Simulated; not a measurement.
The numbers below are computed, except where a source is named.
Md, 101 electrons, occupied as [Rn] 5f13 7s2.

Level of theory: Dirac Kohn-Sham, PBE, spin-unpolarised, spherical densities, point nucleus; open shells fill j = l - 1/2 first (a radial shooting solver on a logarithmic mesh with Libxc functionals).

Energy parts (hartree):
part                       energy
total                 -35858.0702
kinetic                46886.4899
electron-nucleus      -95361.0813
Hartree                13189.3480
exchange-correlation    -572.8269

Orbitals (lengths in bohr, moments of r in powers of bohr):
orbital  occ.  eigenvalue (hartree)   <1/r>  small-component weight
1s1/2       2             -5374.289   148.2                1.60e-01
2s1/2       2             -1041.078   38.27                3.84e-02
2p1/2       2             -1006.032   38.06                3.86e-02
2p3/2       4             -779.2815   25.41                3.11e-02
3s1/2       2             -270.2118   13.71                1.34e-02
3p1/2       2             -254.4319   13.57                1.33e-02
3p3/2       4             -200.9059   10.21                1.11e-02
3d3/2       4             -177.1778   10.11                1.10e-02
3d5/2       6             -167.0004   9.508                1.05e-02
4s1/2       2             -72.34022   5.869                5.02e-03
4p1/2       2             -65.06946   5.742                4.91e-03
4p3/2       4             -50.47350   4.593                4.07e-03
4d3/2       4             -39.31683   4.421                3.85e-03
4d5/2       6             -36.74735   4.209                3.66e-03
4f5/2       6             -22.04531   3.973                3.31e-03
4f7/2       8             -21.32732   3.894                3.23e-03
5s1/2       2             -16.63182   2.665                1.76e-03
5p1/2       2             -13.62859   2.547                1.65e-03
5p3/2       4              -9.81870   2.104                1.32e-03
5d3/2       4              -5.50582   1.885                1.10e-03
5d5/2       6              -4.94615   1.798                1.03e-03
5f5/2       6              -0.23431   1.264                5.50e-04
5f7/2       7              -0.15587   1.217                5.16e-04
6s1/2       2              -2.26320   1.100                4.21e-04
6p1/2       2              -1.37513  0.9707                3.33e-04
6p3/2       4              -0.80447  0.7705                2.20e-04
6d3/2       0              -0.02292  0.3545                4.37e-05
7s1/2       2              -0.15088  0.3294                3.72e-05
7p1/2       0              -0.04701  0.2310                1.65e-05

The highest occupied level is 7s1/2 at -4.106 eV. The density falls to 0.001 e/bohr^3 at r = 4.98 bohr.

Time and hardware: the run behind this took 0.25 s of wall time on one thread (processor not recorded).
